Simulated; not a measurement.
Neutral radium, configuration [Rn] 7s2.

Calculated with a radial shooting solver on a logarithmic mesh with Libxc functionals: scalar-relativistic Kohn-Sham, PBE, spin-polarised, spherical densities, finite nucleus; Fermi nuclear charge, rms radius 5.7211 fm; hard spherical wall at 2 bohr.

Energy parts (eV):
total: -678254.24
kinetic: 787955.45
electron-nucleus: -1717922.51
Hartree: 263750.33
exchange-correlation: -12037.51

Orbitals (lengths in bohr, moments of r in powers of bohr; <r^-3> diverges for s and p1/2):
orbital  occ.  eigenvalue (eV)      <r^2>       <r^4>  <r^-3>  <1/r>
1s          2        -104007.7  0.0002964   2.475e-07       -  113.5
2s          2        -19030.26   0.004454  0.00003463       -  26.72
2p          6        -16026.56   0.003897  0.00003026   39400  22.83
3s          2        -4644.725    0.02855    0.001228       -  9.879
3p          6        -3800.538    0.03015    0.001422    9386  8.770
3d         10        -3015.004    0.02504    0.001095    1083  8.177
4s          2        -1066.468     0.1339     0.02573       -  4.285
4p          6        -790.6970     0.1551     0.03529    2394  3.805
4d         10        -495.3072     0.1716     0.04587   248.3  3.429
4f         14        -175.9191     0.1819     0.06187   53.40  3.062
5s          2        -157.2609     0.6259      0.5549       -  1.843
5p          6         -78.4494     0.8075      0.9185   482.8  1.575
5d         10           8.1016      1.096       1.629   39.01  1.293
6s          2          56.6296      1.714       3.624       -  1.084
6p          6          96.7131      1.755       3.904   300.3  1.110
6d          0         156.9212      1.694       3.895   44.12  1.188
7s          2         275.7219      1.684       4.017       -  1.291
7p          0         329.5740      1.650       3.935   482.3  1.311

The highest occupied level is 7s at 275.72 eV. The configuration is held as typed, so some empty levels lie below it. The electron density at the nucleus is 4.855e+06 e/bohr^3 (large components only).

Time and hardware: the calculation behind this took 0.37 s of wall time on one thread (processor not recorded).
